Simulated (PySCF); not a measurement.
One of the candidates below gave these computed data.

All candidates are C8H7F.

* Triplet: lowest triplet excitation (Tamm–Dancoff): 3.62 eV [TDA CAM-B3LYP/def2-SVPD]
* Polarisability: 78.2 au [CAM-B3LYP/def2-SVPD]
* Dipole: 2.20 D [CAM-B3LYP/def2-SVPD]
* Rotational structure: rotational constants A, B, C: 2.966, 1.787, 1.787 GHz [GFN2-xTB]
* UV, first state: lowest singlet excitation: 5.15 eV (241 nm, f = 0.000 summed over 2 states within 0.01 eV) [TDDFT CAM-B3LYP/def2-SVPD]

Electronic properties: PySCF, gas phase, density fitting. Levels stand in brackets. Geometry: GFN2-xTB; no solvent, vibrations or thermal averaging.

Question: Which candidate is it?
A. `FC12C=CC(C=C1)C=C2`
B. `C#C/C(F)=C\C=C/C=C`
C. `C#C/C(F)=C/C=C\C=C`
D. `C#CC1=CC(C)=C[C@@H]1F`

Answer: A. It is `FC12C=CC(C=C1)C=C2`. Numbering: `[F:1][C@:2]12[CH:3]=[CH:4][C@H:5]([CH:6]=[CH:7]1)[CH:8]=[CH:9]2`. Its formula, C8H7F, gives 5 degrees of unsaturation: 2 rings and 3 π bonds in the structure found. The optimised geometry has point group C3v and is a prolate symmetric top.

The others, at the same levels:
- `C#CC1=CC(C)=C[C@@H]1F` fails: its computed lowest singlet excitation is 3.99 eV (311 nm, f = 0.161) (against 5.15 eV), lowest triplet excitation (Tamm–Dancoff) is 2.30 eV (against 3.62 eV) and static isotropic polarisability is 95.2 au (against 78.2 au).
- `C#C/C(F)=C/C=C\C=C` fails: its computed lowest singlet excitation is 4.32 eV (287 nm, f = 1.127) (against 5.15 eV), lowest triplet excitation (Tamm–Dancoff) is 2.22 eV (against 3.62 eV) and static isotropic polarisability is 123.2 au (against 78.2 au).
- `C#C/C(F)=C\C=C/C=C` fails: its computed lowest singlet excitation is 4.34 eV (286 nm, f = 1.029) (against 5.15 eV), lowest triplet excitation (Tamm–Dancoff) is 2.25 eV (against 3.62 eV) and static isotropic polarisability is 119.4 au (against 78.2 au).

Each candidate is one conformer, not necessarily the lowest. The conformers computed, where there is a choice (atom-mapped SMILES and torsion angles):
- `[CH:1]#[C:2]/[C:3]([F:4])=[CH:5]/[CH:6]=[CH:7]\[CH:8]=[CH2:9]`: C3–C5–C6–C7 180°, C6–C7–C8–C9 180°
- `[CH:1]#[C:2]/[C:3]([F:4])=[CH:5]\[CH:6]=[CH:7]/[CH:8]=[CH2:9]`: C3–C5–C6–C7 180°, C6–C7–C8–C9 180°

Timing: 4 timed runs behind this (TDDFT CAM-B3LYP/def2-SVPD; inputs of 16 atoms) took 74 s to 3.4 min of wall time each, on one thread of Arm Neoverse V1 or Intel Xeon at 2.5 GHz. The hosts were shared, so the times are rough.
